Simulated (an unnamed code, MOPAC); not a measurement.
Ge13Sn1H20 nanodot, form with Sn on one chosen set of sites, neutral singlet in the gas phase. In the def2 sets core potentials replace the inner electrons of Sn.

Z-matrix (Å, degrees):
```
Ge
H 1 1.5622
Ge 1 2.4493 2 109.97
H 3 1.5573 1 109.98 2 -59.41
H 3 1.5573 4 107.99 1 -120.03
Ge 3 2.4483 4 109.94 5 -119.95
H 6 1.5615 3 109.39 4 59.38
Ge 6 2.4502 7 108.89 3 119.41
H 8 1.5577 6 109.75 7 60.03
H 8 1.5578 9 107.85 6 119.03
Ge 6 2.4502 7 108.89 8 121.18
H 11 1.5577 6 109.75 7 -60.03
H 11 1.5578 12 107.85 6 -119.03
Ge 8 2.4513 9 109.55 10 119.71
H 14 1.5619 8 109.61 9 -61.74
Ge 11 2.4513 12 109.55 13 -119.71
H 16 1.5619 11 109.61 12 61.74
Ge 1 2.4532 2 108.32 3 -120.27
H 18 1.5624 1 108.38 2 60.17
Ge 18 2.4514 19 109.23 1 119.25
H 20 1.5577 18 109.98 19 61.87
H 20 1.5577 21 107.80 18 118.96
Ge 20 2.4503 21 109.59 22 118.72
H 23 1.5618 20 108.80 21 -62.40
Ge 23 2.4486 24 109.44 20 -119.98
H 25 1.5576 23 109.99 24 -59.29
H 25 1.5576 26 107.78 23 -119.92
Ge 23 2.4503 24 108.80 20 120.03
H 28 1.5577 23 109.59 24 62.40
H 28 1.5577 29 107.80 23 118.72
Ge 28 2.4514 29 109.98 30 118.96
H 31 1.5624 28 109.23 29 -61.87
Sn 25 2.6342 26 110.52 27 -120.86
H 33 1.7390 25 112.11 26 59.61
```
Charge 0, multiplicity 1.

All levels are single points at this geometry (PBE-D3(BJ)/def2-SVP); Pople sets use spherical d functions. Orbital energies aren't observables, and empty levels follow the basis.

PM6 in MOPAC gives gap (eV) = 8.06.

Question: Estimate the gap (eV) from each of these levels: PBE-D3(BJ)/def2-SVP in the unnamed code; PBE0-D3(BJ)/def2-SVP in the unnamed code; AM1 in MOPAC; PM3 in MOPAC; PM7 in MOPAC.

Answer: 
| level | gap (eV) |
|---|---|
| PBE-D3(BJ)/def2-SVP in the unnamed code | 4.32 |
| PBE0-D3(BJ)/def2-SVP in the unnamed code | 6.02 |
| AM1 in MOPAC | 7.66 |
| PM3 in MOPAC | 6.36 |
| PM7 in MOPAC | 5.77 |
